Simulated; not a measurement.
An input meant for Mo₂C₂ (charge 0, singlet; with a point charge).

```yaml
crystal:
  periodic: [false, false, false]
  atoms:
    - {symbol: Mo, position_ang: [-1.471535, -0.504584, 0.466331]}
    - {symbol: Mo, position_ang: [0.129928, 0.916839, 0.728087]}
    - {symbol: C, position_ang: [1.236025, 0.170563, -0.612063]}
    - {symbol: C, position_ang: [0.105583, -0.582818, -0.582355]}
basis:
  gaussian: {orbitals: def2-mTZVPP, point_charges: [{charge: -1.00, position_ang: [4.479, -0.904, -0.693]}]}
hamiltonian: {xc: {name: HF}}
correlation: {active_space: {window: {electrons: 6, orbitals: 2}}}
```

```sh
$ dft run in.yaml --threads 4 --pin off --events-out ev --progress --plain --max-ram 3916MiB
```

(1) Predict how the program answers.

Results:

(1) The run stopped with an error. The active space doesn't fit the electrons.
```
Functional definition: HF
1108 factors; integrals over basis functions are off by at most 1.2e-3 eV
mean field evaluation 1: about -5720.1703 eV, gradient 4.7e1 eV
mean field evaluation 2: about -5720.2226 eV, gradient 4.7e1 eV
mean field evaluation 4: about -5724.8340 eV, gradient 2.0e1 eV
mean field evaluation 8: about -5726.2566 eV, gradient 1.3e0 eV
mean field evaluation 16: about -5726.3475 eV, gradient 2.3e-1 eV
mean field evaluation 32: about -5726.2792 eV, gradient 1.0e0 eV
mean field evaluation 64: about -5722.2470 eV, gradient 7.9e0 eV
mean field evaluation 96: about -5726.3494 eV, gradient 2.2e-1 eV
mean field evaluation 128: about -5726.3666 eV, gradient 8.7e-5 eV
mean field -5726.36655911 eV, -210.4400895765 hartree, gradient 5.2e-6 eV, S^2 0.000000; 7 other end points of the search recorded, 0 dependent functions left out
reference -5726.36655911 eV, -210.4400895765 hartree; 20, 20 occupied and 84, 84 virtual orbitals, 1108 factors
Error: 6 electrons in 2 orbitals form no window around the highest filled level of the reference
```

A run of the calculation behind this (4 atoms in its input) lasted 3.1 s of wall time on 4 threads of Arm Neoverse V1. The host was shared, so the time is rough. The program was a development build.
